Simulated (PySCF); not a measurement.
PySCF input for Al(F)(GeH3)(OH) (AlFGeH₄O), SMILES [OH][Al]([F])[GeH3], ωB97X/def2-TZVP. Coordinates come from a PBE0-D3(BJ)/def2-SVP optimisation. The structure was generated by enumeration; whether it is a known compound was not checked. Other conformers were not sampled.

```python
import numpy as np
from pyscf import gto, scf, dft, lo
from pyscf.data import radii
from pyscf.prop.polarizability import rks as pol

mol = gto.M(
    atom='''
    Al    0.27824897    0.63097963   -0.82137740
    F     1.82885009    0.60873000   -1.43739603
    Ge   -0.34608029   -0.81063802    1.05010847
    H    -0.11855492   -2.29540089    0.70537248
    H     0.50371639   -0.49716174    2.29709823
    H    -1.82761065   -0.62926295    1.42519311
    O    -0.85661679    1.67564404   -1.52041313
    H    -0.70693461    2.27578499   -2.25335934
    ''',
    basis='def2-TZVP',
    charge=0,
    spin=0,
    max_memory=1600,
    verbose=4,
)
mf = dft.RKS(mol, xc='wb97x').density_fit(auxbasis='def2-universal-jkfit')
mf.grids.level = 3
mf.conv_tol = 1e-10
mf.max_cycle = 100
mf.kernel()
mf.analyze()

# [left out here: the lines that compute and print the populations, bond orders and multipoles]
```

Output:

```
[...]
MO #66  energy= 0.737253126886629  occ= 0
MO #67  energy= 0.765204178897049  occ= 0
MO #68  energy= 0.782700150981554  occ= 0
MO #69  energy= 0.792655352554735  occ= 0
MO #70  energy= 0.806184776119218  occ= 0
MO #71  energy= 0.849739510452295  occ= 0
MO #72  energy= 0.850407568065704  occ= 0
MO #73  energy= 0.865572306424642  occ= 0
MO #74  energy= 0.89578058093459   occ= 0
MO #75  energy= 0.915580912438327  occ= 0
MO #76  energy= 0.931923413626057  occ= 0
MO #77  energy= 0.941265541556476  occ= 0
MO #78  energy= 0.981783803272225  occ= 0
MO #79  energy= 1.00398356365186   occ= 0
MO #80  energy= 1.02384554630052   occ= 0
MO #81  energy= 1.02926338747258   occ= 0
MO #82  energy= 1.04253251924352   occ= 0
MO #83  energy= 1.0638406141504    occ= 0
MO #84  energy= 1.10380317594129   occ= 0
MO #85  energy= 1.11263606526485   occ= 0
MO #86  energy= 1.16433478036123   occ= 0
MO #87  energy= 1.18723179396421   occ= 0
MO #88  energy= 1.21376052534859   occ= 0
MO #89  energy= 1.23550575223135   occ= 0
MO #90  energy= 1.24671724737242   occ= 0
MO #91  energy= 1.30557228998894   occ= 0
MO #92  energy= 1.40849956188335   occ= 0
MO #93  energy= 1.41392855158857   occ= 0
MO #94  energy= 1.48320196151228   occ= 0
MO #95  energy= 1.51449288096318   occ= 0
MO #96  energy= 1.51780858515322   occ= 0
MO #97  energy= 1.71351198262025   occ= 0
MO #98  energy= 1.84310484275847   occ= 0
MO #99  energy= 1.90488141989496   occ= 0
MO #100 energy= 1.93602386306219   occ= 0
MO #101 energy= 1.93802358948746   occ= 0
MO #102 energy= 1.9467431205032    occ= 0
MO #103 energy= 2.01186350715417   occ= 0
MO #104 energy= 2.04097384371247   occ= 0
MO #105 energy= 2.04640559069378   occ= 0
MO #106 energy= 2.05308671957308   occ= 0
MO #107 energy= 2.0800962520822    occ= 0
MO #108 energy= 2.17138284752563   occ= 0
MO #109 energy= 2.21370358192041   occ= 0
MO #110 energy= 2.24823276599187   occ= 0
MO #111 energy= 2.28499763280504   occ= 0
MO #112 energy= 2.30834301396251   occ= 0
MO #113 energy= 2.37355293821892   occ= 0
MO #114 energy= 2.42755429453971   occ= 0
MO #115 energy= 2.43797640107966   occ= 0
MO #116 energy= 2.46401960232326   occ= 0
MO #117 energy= 2.49095542797      occ= 0
MO #118 energy= 2.55919889418102   occ= 0
MO #119 energy= 2.61385883570848   occ= 0
MO #120 energy= 2.66603231358535   occ= 0
MO #121 energy= 2.71952922149237   occ= 0
MO #122 energy= 2.72933837529112   occ= 0
MO #123 energy= 2.7306283039187    occ= 0
MO #124 energy= 2.79370878633295   occ= 0
MO #125 energy= 2.81399657772564   occ= 0
MO #126 energy= 2.82873267115018   occ= 0
MO #127 energy= 2.90716175442697   occ= 0
MO #128 energy= 2.9169796720806    occ= 0
MO #129 energy= 3.01112989138339   occ= 0
MO #130 energy= 3.0421550578438    occ= 0
MO #131 energy= 3.14272506480433   occ= 0
MO #132 energy= 3.41486277600424   occ= 0
MO #133 energy= 3.42320563972662   occ= 0
MO #134 energy= 3.60173595546493   occ= 0
MO #135 energy= 3.77199844715204   occ= 0
MO #136 energy= 3.91634590318689   occ= 0
MO #137 energy= 4.13457851183504   occ= 0
MO #138 energy= 4.33954550720889   occ= 0
MO #139 energy= 4.45207752389681   occ= 0
MO #140 energy= 4.45256300839094   occ= 0
MO #141 energy= 5.22659701131565   occ= 0
MO #142 energy= 5.24879997428486   occ= 0
MO #143 energy= 5.26532220546857   occ= 0
MO #144 energy= 5.28046045167186   occ= 0
MO #145 energy= 5.52073426088914   occ= 0
MO #146 energy= 5.5595974677577    occ= 0
MO #147 energy= 5.62132335191934   occ= 0
MO #148 energy= 6.34641685597422   occ= 0
MO #149 energy= 6.45326850615369   occ= 0
MO #150 energy= 6.5952966742525    occ= 0
MO #151 energy= 6.62543800602618   occ= 0
MO #152 energy= 6.82551102089595   occ= 0
MO #153 energy= 6.98008032237371   occ= 0
MO #154 energy= 6.98916976694679   occ= 0
MO #155 energy= 6.99938480391371   occ= 0
MO #156 energy= 7.00039501932952   occ= 0
MO #157 energy= 7.00378520437056   occ= 0
MO #158 energy= 7.00763279017592   occ= 0
MO #159 energy= 7.0095684876594    occ= 0
MO #160 energy= 7.13653345284408   occ= 0
MO #161 energy= 7.76529178713788   occ= 0
MO #162 energy= 8.43297360161342   occ= 0
MO #163 energy= 8.46338802082645   occ= 0
MO #164 energy= 8.61734686952316   occ= 0
MO #165 energy= 8.72483032325264   occ= 0
MO #166 energy= 8.76839168774611   occ= 0
MO #167 energy= 9.27258520531673   occ= 0
MO #168 energy= 9.71914523107042   occ= 0
MO #169 energy= 9.84848244909944   occ= 0
MO #170 energy= 43.4508929508832   occ= 0
MO #171 energy= 56.8682952747184   occ= 0
 ** Mulliken pop on meta-lowdin orthogonal AOs  **
 ** Mulliken pop  **
pop of  0 Al 1s           1.99997
pop of  0 Al 2s           1.99940
pop of  0 Al 3s           0.73772
pop of  0 Al 4s           0.00638
pop of  0 Al 5s           0.00022
pop of  0 Al 2px          1.99985
pop of  0 Al 2py          1.99983
pop of  0 Al 2pz          1.99983
pop of  0 Al 3px          0.31259
pop of  0 Al 3py          0.36466
pop of  0 Al 3pz          0.42046
pop of  0 Al 4px          0.00996
pop of  0 Al 4py          0.00574
pop of  0 Al 4pz          0.00792
pop of  0 Al 5px          0.00040
pop of  0 Al 5py          0.00061
pop of  0 Al 5pz          0.00094
pop of  0 Al 6px          0.00074
pop of  0 Al 6py          0.00021
pop of  0 Al 6pz          0.00017
pop of  0 Al 3dxy         0.01129
pop of  0 Al 3dyz         0.00630
pop of  0 Al 3dz^2        0.00745
pop of  0 Al 3dxz         0.00981
pop of  0 Al 3dx2-y2      0.01017
pop of  0 Al 4dxy         0.00134
pop of  0 Al 4dyz         0.00081
pop of  0 Al 4dz^2        0.00093
pop of  0 Al 4dxz         0.00188
pop of  0 Al 4dx2-y2      0.00171
pop of  0 Al 4f-3         0.00105
pop of  0 Al 4f-2         0.00058
pop of  0 Al 4f-1         0.00086
pop of  0 Al 4f+0         0.00033
pop of  0 Al 4f+1         0.00090
pop of  0 Al 4f+2         0.00078
pop of  0 Al 4f+3         0.00049
pop of  1 F 1s            1.99997
pop of  1 F 2s            1.83357
pop of  1 F 3s            0.00156
pop of  1 F 4s            0.00024
pop of  1 F 5s            0.00004
pop of  1 F 2px           1.87180
pop of  1 F 2py           1.91373
pop of  1 F 2pz           1.90896
pop of  1 F 3px           0.00097
pop of  1 F 3py           0.00242
pop of  1 F 3pz           0.00251
pop of  1 F 4px           0.00100
pop of  1 F 4py           0.00017
pop of  1 F 4pz           0.00027
pop of  1 F 3dxy          0.00122
pop of  1 F 3dyz          0.00020
pop of  1 F 3dz^2         0.00082
pop of  1 F 3dxz          0.00204
pop of  1 F 3dx2-y2       0.00218
pop of  1 F 4dxy          0.00020
pop of  1 F 4dyz          0.00003
pop of  1 F 4dz^2         0.00015
pop of  1 F 4dxz          0.00038
pop of  1 F 4dx2-y2       0.00042
pop of  1 F 4f-3          0.00002
pop of  1 F 4f-2          0.00001
pop of  1 F 4f-1          0.00000
pop of  1 F 4f+0          0.00002
pop of  1 F 4f+1          0.00003
pop of  1 F 4f+2          0.00004
pop of  1 F 4f+3          0.00004
pop of  2 Ge 1s           1.99998
pop of  2 Ge 2s           1.99968
pop of  2 Ge 3s           1.99902
pop of  2 Ge 4s           1.15252
pop of  2 Ge 5s           0.00181
pop of  2 Ge 6s           0.00118
pop of  2 Ge 2px          1.99995
pop of  2 Ge 2py          1.99995
pop of  2 Ge 2pz          1.99995
pop of  2 Ge 3px          1.99983
pop of  2 Ge 3py          1.99983
pop of  2 Ge 3pz          1.99983
pop of  2 Ge 4px          0.88512
pop of  2 Ge 4py          0.93019
pop of  2 Ge 4pz          0.96269
pop of  2 Ge 5px          0.00616
pop of  2 Ge 5py          0.00576
pop of  2 Ge 5pz          0.00556
pop of  2 Ge 6px          0.00013
pop of  2 Ge 6py          0.00018
pop of  2 Ge 6pz          0.00023
pop of  2 Ge 3dxy         1.99933
pop of  2 Ge 3dyz         1.99921
pop of  2 Ge 3dz^2        1.99903
pop of  2 Ge 3dxz         1.99900
pop of  2 Ge 3dx2-y2      1.99876
pop of  2 Ge 4dxy         0.00164
pop of  2 Ge 4dyz         0.00333
pop of  2 Ge 4dz^2        0.00202
pop of  2 Ge 4dxz         0.00276
pop of  2 Ge 4dx2-y2      0.00411
pop of  2 Ge 5dxy         0.00127
pop of  2 Ge 5dyz         0.00276
pop of  2 Ge 5dz^2        0.00109
pop of  2 Ge 5dxz         0.00112
pop of  2 Ge 5dx2-y2      0.00130
pop of  2 Ge 6dxy         0.00025
pop of  2 Ge 6dyz         0.00025
pop of  2 Ge 6dz^2        0.00057
pop of  2 Ge 6dxz         0.00051
pop of  2 Ge 6dx2-y2      0.00052
pop of  2 Ge 4f-3         0.00025
pop of  2 Ge 4f-2         0.00011
pop of  2 Ge 4f-1         0.00049
pop of  2 Ge 4f+0         0.00007
pop of  2 Ge 4f+1         0.00046
pop of  2 Ge 4f+2         0.00070
pop of  2 Ge 4f+3         0.00034
pop of  3 H 1s            1.03925
pop of  3 H 2s            0.00238
pop of  3 H 3s            0.00032
pop of  3 H 2px           0.00008
pop of  3 H 2py           0.00217
pop of  3 H 2pz           0.00012
pop of  4 H 1s            1.03920
pop of  4 H 2s            0.00237
pop of  4 H 3s            0.00032
pop of  4 H 2px           0.00070
pop of  4 H 2py           0.00011
pop of  4 H 2pz           0.00157
pop of  5 H 1s            1.03864
pop of  5 H 2s            0.00248
pop of  5 H 3s            0.00034
pop of  5 H 2px           0.00220
pop of  5 H 2py           0.00006
pop of  5 H 2pz           0.00019
pop of  6 O 1s            1.99996
pop of  6 O 2s            1.61495
pop of  6 O 3s            0.00208
pop of  6 O 4s            0.00074
pop of  6 O 5s            0.00008
pop of  6 O 2px           1.84087
pop of  6 O 2py           1.66842
pop of  6 O 2pz           1.62475
pop of  6 O 3px           0.00487
pop of  6 O 3py           0.00447
pop of  6 O 3pz           0.00419
pop of  6 O 4px           0.00097
pop of  6 O 4py           0.00063
pop of  6 O 4pz           0.00042
pop of  6 O 3dxy          0.00243
pop of  6 O 3dyz          0.00219
pop of  6 O 3dz^2         0.00103
pop of  6 O 3dxz          0.00213
pop of  6 O 3dx2-y2       0.00140
pop of  6 O 4dxy          0.00034
pop of  6 O 4dyz          0.00016
pop of  6 O 4dz^2         0.00008
pop of  6 O 4dxz          0.00026
pop of  6 O 4dx2-y2       0.00019
pop of  6 O 4f-3          0.00006
pop of  6 O 4f-2          0.00022
pop of  6 O 4f-1          0.00044
pop of  6 O 4f+0          0.00009
pop of  6 O 4f+1          0.00002
pop of  6 O 4f+2          0.00026
pop of  6 O 4f+3          0.00006
pop of  7 H 1s            0.63267
pop of  7 H 2s            0.00626
pop of  7 H 3s            0.00619
pop of  7 H 2px           0.00144
pop of  7 H 2py           0.00106
pop of  7 H 2pz           0.00100
 [note: PySCF takes these on meta-Lowdin orbitals]
 ** Mulliken atomic charges  **
charge of    0Al =      1.07569
charge of    1F =     -0.54499
charge of    2Ge =      0.02919
charge of    3H =     -0.04432
charge of    4H =     -0.04427
charge of    5H =     -0.04390
charge of    6O =     -0.77878
charge of    7H =      0.35138
Dipole moment(X, Y, Z, Debye): -0.53581,  0.51210, -0.35380
Mulliken charges [ 0.6979 -0.3576 -0.1658  0.0162  0.016   0.0229 -0.5575  0.3279] spin [0. 0. 0. 0. 0. 0. 0. 0.]
lowdin charges [-0.1129 -0.0396  0.227  -0.0434 -0.0435 -0.0415 -0.1275  0.1815] spin [0. 0. 0. 0. 0. 0. 0. 0.]
meta_lowdin charges [ 1.0757 -0.545   0.0292 -0.0443 -0.0443 -0.0439 -0.7788  0.3514] spin [0. 0. 0. 0. 0. 0. 0. 0.]
IAO charges [ 1.1842 -0.5779  0.0687 -0.071  -0.0709 -0.0708 -0.8308  0.3683] spin [0. 0. 0. 0. 0. 0. 0. 0.]
bond order Al1-F2: Mayer 1.073, Wiberg (Lowdin) 1.681
bond order Al1-Ge3: Mayer 0.951, Wiberg (Lowdin) 1.165
bond order Ge3-H4: Mayer 0.959, Wiberg (Lowdin) 0.941
bond order Ge3-H5: Mayer 0.959, Wiberg (Lowdin) 0.940
bond order Ge3-H6: Mayer 0.963, Wiberg (Lowdin) 0.942
bond order Al1-O7: Mayer 1.214, Wiberg (Lowdin) 1.721
bond order Al1-H8: Mayer 0.028, Wiberg (Lowdin) 0.112
bond order O7-H8: Mayer 0.879, Wiberg (Lowdin) 1.020
dipole / D [-0.5358  0.5121 -0.3538] traceless quadrupole (Buckingham) / D A [[-9.1922  1.244   4.2622]
 [ 1.244   5.1128 -1.2199]
 [ 4.2622 -1.2199  4.0794]]
ESP charges [ 1.0527e+00 -4.7050e-01 -1.8940e-01  8.0000e-04  9.0000e-04  1.4700e-02
 -8.6220e-01  4.5310e-01]
Isotropic polarizability 59.3090410538
Polarizability anisotropy 6.35212104247
 [note: in bohr^3; PySCF takes this anisotropy from the diagonal elements alone. The tensor is not diagonal in these axes (yz = -8.58), so the true anisotropy is much larger]
```

Self-consistency was reached.

Cost: very roughly 60 core-seconds.
